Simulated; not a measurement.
Results of a calculation; reference values are marked as such.
Initial-state core-level shifts of the bohrium ion Bh3+ when its valence configuration changes from [Rn] 5f14 6d4. Code: a radial shooting solver on a logarithmic mesh with Libxc functionals. Model: scalar-relativistic Kohn-Sham, PBE, spin-polarised, spherical densities, finite nucleus; open shells are filled with parallel spins first (spin-orbit coupling, left out, can overturn this in heavy ions); Fermi nuclear charge, rms radius 5.97 fm (estimated from 0.836 A^(1/3) + 0.57 fm). Shifts are changes of the shell-averaged eigenvalues in eV (positive: less bound); the change of the density at the nucleus, which sets a Mossbauer isomer shift, is in e/bohr^3, on a base of 2.567e+07.

valence,2p,3p,4s,5p,density at nucleus
5f13 6d4 7p1,-12.310,-12.895,-12.699,-11.922,+470
5f14 6d2 7p2,-8.607,-8.517,-8.481,-8.424,+87
5f14 6d3.5 7s0.5,-1.175,-1.153,-1.143,-1.136,+662
5f13 6d3 7p2,-16.734,-17.269,-17.048,-16.228,+524
5f12 6d6,-16.247,-17.545,-17.152,-15.534,+870
5f13 6d3 7s1 7p1,-14.854,-15.384,-15.160,-14.350,+1963
5f13 6d5,-7.920,-8.546,-8.368,-7.625,+431
5f14 6d3.5 7p0.5,-2.136,-2.117,-2.110,-2.098,+14
5f12 6d5 7p1,-20.487,-21.747,-21.336,-19.684,+921

Cost: 10 timed runs behind this needed 0.38 to 0.41 s of wall time each (median 0.4 s), on one thread (processor not recorded).
